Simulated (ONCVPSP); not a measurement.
Logarithmic derivatives: protactinium (Pa), ONCV

```
Element                 : protactinium (Pa)
Generator               : ONCVPSP 4.0.1
Type                    : optimised norm-conserving Vanderbilt (ONCV)
Functional              : PBE
Relativity              : scalar-relativistic
Frozen core             : [Xe] 4f14 5d10
Valence charge          : 13
Reference configuration : 5f2 6s2 6p6 6d1 7s2
Partial waves           : 6s+7s: rc 2.75 bohr, ncon 3, nbas 7, qcut 4.5 1/bohr, 2 projectors; 6p: rc 2.00 bohr, ncon 4, nbas 9, qcut 4.3 1/bohr, 3 projectors, debl 0.5 Ha; 6d: rc 3.40 bohr, ncon 5, nbas 10, qcut 4 1/bohr, 2 projectors, debl 2.1 Ha; 5f: rc 1.50 bohr, ncon 4, nbas 9, qcut 12.4 1/bohr, 2 projectors, debl 3.6 Ha
Local potential         : polynomial inside 0.95 bohr (lpopt 5, dvloc0 0 Ha)
Core correction         : polynomial model core, fcfact 0.84
```

In the p channel the program set the typed energies aside and used -0.823, 0.250, 0.750 Ha.

The phase is arctan(r·R′/R) of the radial function R(r), unwrapped; energies in Ha, scanned from -3 to 5 Ha. A pole is an energy at which the radial function vanishes at the test radius. The pseudo phase is shifted by a multiple of π to meet the all-electron one at the reference energy, and phase errors are pseudo minus all-electron; the curves can meet again beyond the range given. Levels narrower than the energy grid can be missing from the lists of poles. Where the grid stepped over a known ghost or core level, its pole and its step of π were put in at the level’s energy.

| channel | radius (bohr) | reference energy (Ha) | poles, all-electron | poles, pseudo | unbroken range about the reference energy with phases within 0.05 rad | phase error 1 Ha above the reference energy (rad) |
| --- | --- | --- | --- | --- | --- | --- |
| s | 2.79 | -0.15 | -1.61, 1.87 | -1.61, 1.44, 2.35 | below 1.4 | -0.011 |
| p | 2.03 | -0.82 | 0.59 | 0.59 | the whole range | +0.000 |
| d | 3.46 | -0.09 | 0.22, 2.40 | -1.06, 0.22, 2.40 | -1.1 to 3.5 | -0.007 |
| f | 1.52 | -0.09 | 1.48 | 1.48 | the whole range | -0.000 |

Note: ghosts flagged at negative energy: s at -375.3 eV, p at -104.5 eV, d at -28.9 eV; GHOST(+) flagged for s at 47.4 eV. A true bound ghost makes a file unfit for plane-wave use.

Phases in the p channel:

```csv
E (Ha),all-electron,pseudo
-2.98,1.188,1.188
-2.76,1.145,1.145
-2.54,1.088,1.088
-2.32,1.007,1.007
-2.10,0.887,0.887
-1.88,0.694,0.694
-1.66,0.369,0.369
-1.44,-0.123,-0.123
-1.22,-0.626,-0.626
-1.00,-0.966,-0.966
-0.78,-1.169,-1.169
-0.56,-1.296,-1.296
-0.34,-1.382,-1.382
-0.12,-1.444,-1.444
0.10,-1.492,-1.492
0.32,-1.531,-1.531
0.54,-1.564,-1.564
0.76,-1.594,-1.594
0.98,-1.622,-1.622
1.20,-1.648,-1.648
1.42,-1.675,-1.675
1.64,-1.703,-1.703
1.86,-1.734,-1.734
2.08,-1.770,-1.770
2.30,-1.812,-1.812
2.52,-1.865,-1.865
2.74,-1.935,-1.936
2.96,-2.036,-2.037
3.18,-2.191,-2.194
3.40,-2.451,-2.459
3.62,-2.884,-2.902
3.84,-3.434,-3.459
4.06,-3.860,-3.882
4.28,-4.113,-4.131
4.50,-4.264,-4.279
4.72,-4.361,-4.374
4.94,-4.428,-4.440
```

The ONCVPSP run behind this took 11 s on one thread (processor not recorded).
